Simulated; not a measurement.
Values are calculated unless marked as measured or tabulated.
All-electron atom: Zr I in [Kr] 4d2 5s1.5 5p0.5 (fractional occupations, a model configuration). Level of theory: scalar-relativistic Kohn-Sham, PBE, spin-polarised, spherical densities, point nucleus; open shells are filled with parallel spins first (spin-orbit coupling, left out, can overturn this in heavy ions) (a radial shooting solver on a logarithmic mesh with Libxc functionals).

Local quantities along the radius. ELF = 1/(1 + alpha^2) is the electron localisation function; alpha = (tau - tau_W)/tau_unif compares the Pauli kinetic energy density with that of the uniform gas (summed over spins); s = |grad rho|/(2 (3 pi^2)^(1/3) rho^(4/3)) is the reduced gradient; -r V(r) is the screened charge that the Kohn-Sham potential of spin up presents (atomic units); 4 pi r^2 rho is in e/bohr. tau is taken from the large components.

r (bohr),ELF,alpha,s,-r V(r),4 pi r^2 rho
0.001702,1.000,0.02097,0.5760,39.73,1.829
0.002306,1.000,0.02156,0.5301,39.62,3.116
0.003125,0.999,0.02295,0.5005,39.47,5.220
0.004236,0.999,0.02548,0.4846,39.27,8.541
0.00574,0.999,0.02981,0.4812,38.99,13.54
0.007842,0.999,0.03755,0.4905,38.61,20.79
0.01063,0.997,0.05131,0.5137,38.11,29.79
0.0144,0.994,0.07848,0.5537,37.46,39.53
0.01952,0.981,0.1384,0.6137,36.61,47.44
0.02646,0.924,0.2874,0.6907,35.52,50.33
0.03586,0.689,0.6713,0.7446,34.15,47.18
0.0486,0.356,1.345,0.6434,32.46,42.59
0.06586,0.348,1.369,0.3739,30.42,45.10
0.08926,0.631,0.7642,0.2927,28.08,56.02
0.121,0.777,0.5364,0.4176,25.34,61.40
0.1653,0.583,0.8457,0.5822,22.16,49.41
0.224,0.273,1.631,0.4262,18.79,37.31
0.3035,0.538,0.9266,0.2080,15.43,42.37
0.4114,0.776,0.5372,0.3815,12.14,44.15
0.5575,0.639,0.7509,0.6908,9.238,26.87
0.7556,0.207,1.955,0.7387,6.821,11.85
1.024,0.520,0.9606,0.3663,5.025,9.413
1.388,0.775,0.5390,0.6161,3.537,7.589
1.881,0.459,1.086,0.9964,2.368,3.625
2.549,0.204,1.978,0.9980,1.591,1.545
3.455,0.415,1.188,0.9418,1.183,0.9152
4.72,0.526,0.9501,1.526,0.8401,0.4405
6.397,0.248,1.743,2.794,0.5542,0.1275
8.669,0.041,4.850,5.668,0.4183,0.02192
11.75,0.003,17.22,14.30,0.2603,0.002066

On this mesh the ELF has minima near r = 0.057, 0.22, 0.76, 2.5 bohr, which separate the shells, and maxima near 0.12 (0.78), 0.41 (0.78), 1.4 (0.77), 4.1 (0.53).

Self-consistent cycle (total energy in hartree, residual of the potential): 1: -3598.138758, 2e+00; 2: -3598.375876, 2e+00; 3: -3598.505053, 2e-01; 4: -3598.512748, 2e-02; 5: -3598.512214, 5e-03; 6: -3598.512177, 1e-04; 7: -3598.512174, 4e-05; 8: -3598.512174, 2e-05; 9: -3598.512174, 3e-06; 10: -3598.512174, 5e-06; 11: -3598.512174, 1e-07; 12: -3598.512174, 1e-08; 13: -3598.512174, 6e-09.

Timing: the calculation behind this took 0.34 s of wall time on one thread (processor not recorded).
